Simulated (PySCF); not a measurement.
Magnetic shielding above rings: a mixed set.

Probes without a nucleus sit at each ring's centroid and 1 Å off its mean plane on both sides; NICS is minus the shielding there, NICSzz its component along the normal. Level: GIAO PBE0/pcSseg-1 (PySCF, non-relativistic, gas phase) on the GFN2-xTB geometries, one conformer each. Atom numbers follow the mapped SMILES.

**Question.** Order these rings by mean NICS(1)zz, lowest (most negative) first (ppm).
A. ring P3–C8–C7–C6–C9 in `[CH3:1][CH:2]=[P@:3]12[CH2:4][CH2:5][C@H:6]([CH2:7][CH2:8]1)[CH2:9]2`
B. ring C6–C7–C8–C9 in `[CH2:1]=[CH:2][CH2:3][P:4]([CH3:5])[CH:6]1[CH2:7][CH2:8][CH2:9]1`
C. ring C2–C3–C4–C7–P9–C10 in `[CH3:1][c:2]1[cH:3][c:4]([CH:5]=[O:6])[c:7]([CH3:8])[p:9][c:10]1[CH3:11]`
D. ring C3–C6–C7–O9–C10–C11 in `[CH:1]#[C:2][C@@:3]1([CH2:4][F:5])[CH:6]=[C:7]([Cl:8])[O:9][CH2:10][CH2:11]1`
E. ring C2–C3–C7–P8–C9 in `[CH3:1][C:2]1=[C:3]([CH:4]([CH3:5])[CH3:6])[CH2:7][PH:8][CH2:9]1`
F. ring C5–C6–C7–C8–C9 in `[CH2:1]=[CH:2][P:3]([CH3:4])[CH:5]1[CH2:6][CH2:7][CH2:8][CH2:9]1`
G. ring C3–C4–C5–C6–C8–P10 in `[CH2:1]=[CH:2][c:3]1[cH:4][cH:5][c:6]([CH3:7])[c:8]([F:9])[p:10]1`

**Answer.** C (-22.8), G (-21.8), A (-5.8), F (-4.2), E (-1.5), D (0.9), B (5.8).

```csv
SMILES,ring,NICS(0),NICS(1),NICS(1)zz,HOMA,rms pucker (Å),ring atoms with four or more neighbours
Cc1cc(C=O)c(C)pc1C,6-membered ring with P; formal bonds all aromatic,-6.6,-10.0,-22.8,0.91,0.00,0
C=Cc1ccc(C)c(F)p1,6-membered ring with P; formal bonds all aromatic,-7.7,-9.7,-21.8,0.90,0.00,0
CC=[P@]12CC[C@H](CC1)C2,5-membered ring with P; formal bonds all single,-7.9,-5.8,-5.8,–,0.28,5
C=CP(C)C1CCCC1,5-membered carbocycle; formal bonds all single,-5.9,-4.1,-4.2,–,0.18,5
CC1=C(C(C)C)CPC1,"5-membered ring with P; formal bonds 1 double, 4 single",-3.2,-3.7,-1.5,–,0.14,2
C#C[C@@]1(CF)C=C(Cl)OCC1,"6-membered ring with O; formal bonds 1 double, 5 single",-3.1,-2.4,0.9,–,0.20,3
C=CCP(C)C1CCC1,4-membered carbocycle; formal bonds all single,1.9,0.4,5.8,–,0.07,4
```

NICS(0) gives another order. The isotropic NICS(1) gives the same order. HOMA uses Krygowski's 1993 parameters; it is left out where a ring has a four-coordinate atom, a triple bond, no multiple bond or a kind of bond without parameters. NICS(1) and NICS(1)zz are means over the two faces.

Timing: 7 timed runs behind this (PBE0/pcSseg-1 NMR shielding; inputs of 18 to 24 atoms) took 39 s to 1.7 min of wall time each (median 55 s), on one thread of Arm Neoverse V1 or Arm Neoverse V2 (where recorded). Some hosts were shared with other jobs, which can slow a run.
